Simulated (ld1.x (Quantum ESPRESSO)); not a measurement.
Logarithmic derivatives: Ge (Z = 32), PAW

ld1.x (Quantum ESPRESSO) 7.5 input, shortened:

```
&input
   title='Ge', zed=32., rel=1, dft='PBE', iswitch=3,
   config='[Ar] 3d10 4s1.5 4p2.5'
 /
 &inputp
   pseudotype=3, lpaw=.true., tm=.true., lloc=-1, rcloc=1.30,
   nlcc=.false.,
   which_augfun='BESSEL', rmatch_augfun=0.90
 /
6
4S  1  0   1.50   0.00  1.60  1.85  0.0
4S  1  0   0.00   0.25  1.60  1.85  0.0
4P  2  1   2.50   0.00  1.15  1.55  0.0
4P  2  1   0.00   3.90  1.15  1.55  0.0
3D  3  2  10.00   0.00  0.85  1.15  0.0
3D  3  2   0.00  -1.70  0.85  1.15  0.0
 &test
   configts(1)='3d10 4s1.5 4p2.5'
 /
```

The phase is arctan(r·u′/u) with u = r·R(r), unwrapped; energies in Ry, scanned from -4 to 5 Ry. A pole is an energy at which the radial function vanishes at the test radius. The pseudo phase is shifted by a multiple of π to meet the all-electron one at the reference energy, and phase errors are pseudo minus all-electron; the curves can meet again beyond the range given. Levels narrower than the energy grid can be missing from the lists of poles.

Task: For each channel, where are the poles, and over which energies does the pseudopotential scatter like the atom?

Result:

```json
{"channel": "s", "radius (bohr)": "2.00", "reference energy (Ry)": "-0.90", "poles, all-electron": "2.07", "poles, pseudo": "2.05, 2.71", "unbroken range about the reference energy with phases within 0.05 rad": "below 2.6", "phase error 1 Ry above the reference energy (rad)": "-0.000"}
{"channel": "p", "radius (bohr)": "2.00", "reference energy (Ry)": "-0.31", "poles, all-electron": "3.63", "poles, pseudo": "3.63", "unbroken range about the reference energy with phases within 0.05 rad": "below 2.7", "phase error 1 Ry above the reference energy (rad)": "-0.002"}
{"channel": "d", "radius (bohr)": "2.00", "reference energy (Ry)": "-2.22", "poles, all-electron": "-2.11", "poles, pseudo": "-2.11", "unbroken range about the reference energy with phases within 0.05 rad": "the whole range", "phase error 1 Ry above the reference energy (rad)": "+0.000"}
```

Phases in the p channel:

```json
{"E (Ry)": "-4.00", "all-electron": "1.282", "pseudo": "1.280"}
{"E (Ry)": "-3.76", "all-electron": "1.270", "pseudo": "1.268"}
{"E (Ry)": "-3.52", "all-electron": "1.257", "pseudo": "1.255"}
{"E (Ry)": "-3.28", "all-electron": "1.242", "pseudo": "1.240"}
{"E (Ry)": "-3.04", "all-electron": "1.225", "pseudo": "1.223"}
{"E (Ry)": "-2.80", "all-electron": "1.205", "pseudo": "1.203"}
{"E (Ry)": "-2.56", "all-electron": "1.182", "pseudo": "1.180"}
{"E (Ry)": "-2.32", "all-electron": "1.155", "pseudo": "1.153"}
{"E (Ry)": "-2.08", "all-electron": "1.122", "pseudo": "1.121"}
{"E (Ry)": "-1.84", "all-electron": "1.082", "pseudo": "1.081"}
{"E (Ry)": "-1.60", "all-electron": "1.032", "pseudo": "1.031"}
{"E (Ry)": "-1.36", "all-electron": "0.968", "pseudo": "0.967"}
{"E (Ry)": "-1.12", "all-electron": "0.883", "pseudo": "0.882"}
{"E (Ry)": "-0.88", "all-electron": "0.768", "pseudo": "0.768"}
{"E (Ry)": "-0.64", "all-electron": "0.608", "pseudo": "0.608"}
{"E (Ry)": "-0.40", "all-electron": "0.383", "pseudo": "0.383"}
{"E (Ry)": "-0.16", "all-electron": "0.083", "pseudo": "0.083"}
{"E (Ry)": "0.08", "all-electron": "-0.262", "pseudo": "-0.262"}
{"E (Ry)": "0.32", "all-electron": "-0.582", "pseudo": "-0.583"}
{"E (Ry)": "0.56", "all-electron": "-0.831", "pseudo": "-0.833"}
{"E (Ry)": "0.80", "all-electron": "-1.010", "pseudo": "-1.012"}
{"E (Ry)": "1.04", "all-electron": "-1.138", "pseudo": "-1.140"}
{"E (Ry)": "1.28", "all-electron": "-1.231", "pseudo": "-1.234"}
{"E (Ry)": "1.52", "all-electron": "-1.302", "pseudo": "-1.305"}
{"E (Ry)": "1.76", "all-electron": "-1.357", "pseudo": "-1.360"}
{"E (Ry)": "2.00", "all-electron": "-1.401", "pseudo": "-1.405"}
{"E (Ry)": "2.24", "all-electron": "-1.438", "pseudo": "-1.442"}
{"E (Ry)": "2.48", "all-electron": "-1.469", "pseudo": "-1.474"}
{"E (Ry)": "2.72", "all-electron": "-1.495", "pseudo": "-1.516"}
{"E (Ry)": "2.96", "all-electron": "-1.518", "pseudo": "-1.514"}
{"E (Ry)": "3.20", "all-electron": "-1.539", "pseudo": "-1.538"}
{"E (Ry)": "3.44", "all-electron": "-1.557", "pseudo": "-1.557"}
{"E (Ry)": "3.68", "all-electron": "-1.574", "pseudo": "-1.574"}
{"E (Ry)": "3.92", "all-electron": "-1.590", "pseudo": "-1.590"}
{"E (Ry)": "4.16", "all-electron": "-1.605", "pseudo": "-1.605"}
{"E (Ry)": "4.40", "all-electron": "-1.620", "pseudo": "-1.620"}
{"E (Ry)": "4.64", "all-electron": "-1.634", "pseudo": "-1.633"}
{"E (Ry)": "4.88", "all-electron": "-1.648", "pseudo": "-1.647"}
```

The calculation behind this needed 1.6 s of wall time on one thread (processor not recorded).
